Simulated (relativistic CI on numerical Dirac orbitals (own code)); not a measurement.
# Forbidden transitions in Rf52+

Computed by Dirac-Coulomb-Breit CI, KLI orbitals optimised for each configuration, model QED (radiative potential, 1s self-energy scaled to tabulated hydrogen-like ionisation energies), unscaled Slater integrals (own radial code, finite nucleus).

CI space (outside the closed core [Ar] 3d10): 4s2 4p6 4d10 4f6, 4s2 4p6 4d9 4f7, 4s2 4p6 4d10 4f5 5s, 4s2 4p5 4d10 4f7, 4s2 4p6 4d10 4f5 5p, 4s2 4p6 4d10 4f4 5s2, 4s 4p6 4d10 4f7, 4p6 4d10 4f8, 4s2 4p6 4d10 4f5 6s, 4s2 4p5 4d10 4f5 5s2, 4s2 4p6 4d10 4f5 7s. Levels of other configurations are missing.

```tsv
λ vac (Å)	Lower	Upper	Type	A (s⁻¹)	E lower (eV)	E upper (eV)
394.17	4s2 4p6 4d10 4f6 5D_2 [3]	4s2 4p6 4d10 4f6 5G_2 [22]	M1	1.34e+05	31.9437	63.3982
412.43	4s2 4p6 4d10 4f6 3H_5 [7]	4s2 4p6 4d10 4f6 3H_4 [32]	M1	1.55e+05	38.6631	68.7253
424.93	4s2 4p6 4d10 4f6 3F_3 [5]	4s2 4p6 4d10 4f6 3G_4 [25]	M1	5.30e+04	35.5365	64.7139
436.11	4s2 4p6 4d10 4f6 3H_5 [7]	4s2 4p6 4d10 4f6 5I_6 [30]	M1	6.86e+04	38.6631	67.0924
440.37	4s2 4p6 4d10 4f6 3H_6 [4]	4s2 4p6 4d10 4f6 3I_5 [17]	M1	1.55e+05	32.0085	60.1631
444.81	4s2 4p6 4d10 4f6 5D_1 [2]	4s2 4p6 4d10 4f6 7F_2 [9]	M1	3.92e+05	22.8294	50.7027
445.00	4s2 4p6 4d10 4f6 3F_3 [5]	4s2 4p6 4d10 4f6 5G_2 [22]	M1	1.68e+05	35.5365	63.3982
451.44	4s2 4p6 4d10 4f6 5G_4 [6]	4s2 4p6 4d10 4f6 5G_3 [27]	M1	2.16e+05	38.1628	65.6271
452.19	4s2 4p6 4d10 4f6 3H_5 [7]	4s2 4p6 4d10 4f6 3I_6 [28]	M1	7.82e+04	38.6631	66.0817
453.75	4s2 4p6 4d10 4f6 5G_4 [6]	4s2 4p6 4d10 4f6 3H_5 [26]	M1	1.06e+05	38.1628	65.4874
473.52	4s2 4p6 4d10 4f6 5D_1 [2]	4s2 4p6 4d10 4f6 7F_0 [8]	M1	6.18e+05	22.8294	49.0128
487.75	4s2 4p6 4d10 4f6 3H_6 [4]	4s2 4p6 4d10 4f6 3K_7 [13]	M1	1.60e+05	32.0085	57.4283
492.64	4s2 4p6 4d10 4f6 5D_2 [3]	4s2 4p6 4d10 4f6 7F_1 [12]	M1	2.73e+05	31.9437	57.1110
543.09	4s2 4p6 4d10 4f6 3P_0 [1]	4s2 4p6 4d10 4f6 5D_1 [2]	M1	2.33e+05	0.0000	22.8294
543.37	4s2 4p6 4d10 4f6 5D_2 [3]	4s2 4p6 4d10 4f6 7F_3 [11]	M1	1.46e+05	31.9437	54.7612
564.63	4s2 4p6 4d10 4f6 3F_3 [5]	4s2 4p6 4d10 4f6 7F_4 [14]	M1	7.23e+04	35.5365	57.4950
566.21	4s2 4p6 4d10 4f6 3H_6 [4]	4s2 4p6 4d10 4f6 5G_6 [10]	M1	2.11e+05	32.0085	53.9058
630.71	4s2 4p6 4d10 4f6 3H_5 [7]	4s2 4p6 4d10 4f6 7F_5 [15]	M1	1.17e+05	38.6631	58.3210
641.34	4s2 4p6 4d10 4f6 5G_4 [6]	4s2 4p6 4d10 4f6 7F_4 [14]	M1	8.70e+04	38.1628	57.4950
644.92	4s2 4p6 4d10 4f6 3F_3 [5]	4s2 4p6 4d10 4f6 7F_3 [11]	M1	6.45e+04	35.5365	54.7612
```

Terms are leading LS components. Brackets give the number of a level in order of energy, since labels repeat. The list gives strong lines, with weight on those to low levels, among the lowest 400 of 9909 levels, so that lines to higher ones, which can be the strongest, are missing. Levels whose partners in the same complex of configurations lie outside the list can be far off, and so can their lines. Rates are taken at the computed energies, electric ones in the length gauge.

At this charge energies of transitions that change n are usually good to better than 1 %, and those within a shell (Δn = 0) to a few per cent.

LS names give the leading component of a level, which can be under half, so a name can repeat, a term be missing and a line seem to break the LS rules.

Run time: the run behind this took 27 s (wall time) on one thread (processor not recorded).
